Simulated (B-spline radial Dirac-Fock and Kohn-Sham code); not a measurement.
# Kohn-Sham estimates against Dirac-Fock for the levels of U²³⁺

System: uranium as U²³⁺, configuration [Xe] 4f14 5d1.

The density-functional columns are spherical, spin-unpolarised Dirac-Kohn-Sham results without Breit or QED terms: −ε is minus the orbital energy of the initial state and ΔSCF the difference of two total energies. The reference in the last column comes from Dirac-Fock energy differences between relaxed states, corrected for Breit and QED terms. All numbers are from a radial B-spline solver, in eV; a selection of levels is shown. The Kohn-Sham columns are given as differences from the reference. For the 1s level of heavy atoms much of the gap between ΔSCF and the reference is the Breit and QED part, -736.4 eV here; for other levels the error of the functional can be larger.

```tsv
level	LDA −ε − DF	LDA ΔSCF − DF	Dirac-Fock
K	-50.0	+732.6	116165.5
L1	-195.9	-35.5	22335.2
L2	-122.7	+84.1	21520.6
L3	-163.5	-0.4	17737.9
M1	-126.2	-69.7	6117.2
M2	-101.6	-41.1	5749.9
M3	-103.1	-49.7	4869.1
M4	-77.8	-15.4	4291.0
M5	-80.8	-20.8	4114.5
N1	-76.8	-46.6	1992.9
N2	-65.9	-35.5	1826.3
N3	-64.8	-36.6	1592.5
N4	-48.8	-20.4	1325.5
N5	-48.7	-20.9	1282.2
N6	-28.9	-0.1	932.4
N7	-29.3	-0.8	921.3
O1	-23.8	-6.2	826.0
O2	-14.2	+3.0	752.3
O3	-14.7	+1.2	687.5
O4,5	-12.9	+2.0	578.7
```

Values without a named source are computed, but for edge energies of neutral atoms, which are taken from tables.
